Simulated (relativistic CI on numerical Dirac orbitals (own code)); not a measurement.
**U⁶⁺: M4,5 absorption edge**

Computed with this model: Dirac-Coulomb-Breit CI, orbitals from a KLI potential per configuration, QED by a radiative potential, valence Slater integrals scaled by 0.8, multiplet model of core-to-valence dipole absorption; configurations [Xe] 4f14 5d10 6s2 6p6 → [Ar] 3d9 4s2 4p6 4d10 4f14 5s2 5p6 5d10 5f 6s2 6p6; 80 K; Lorentzian 3 eV and Gaussian 0.5 eV FWHM. Energies are those of the free ion, without screening or charge transfer. The branching ratio is the share of the lower-energy edge in the whole absorption, uncertain by about 0.02 where the edges overlap. S is read from ⟨S²⟩ = S(S + 1).

free ion: ground-state S = 0.00, centroid 3630.35 eV, branching ratio 0.610. Peaks (eV, height): 3562.5 (100), 3736.5 (64).

The statistical ratio of this edge is 3/5 = 0.600. Values above it arise where the holes sit mainly in the j = l + 1/2 valence subshell or the ground state has high spin; values below it where core-valence Coulomb terms move weight to the upper edge, as in nearly empty shells. At deep edges of heavy elements the radial integrals of the two core levels differ, which raises the baseline.

Strongest unbroadened transitions for free ion:

```json
{"Energy (eV)": "3559.20", "Relative strength": "0.0"}
{"Energy (eV)": "3562.38", "Relative strength": "100.0"}
{"Energy (eV)": "3736.44", "Relative strength": "64.1"}
```
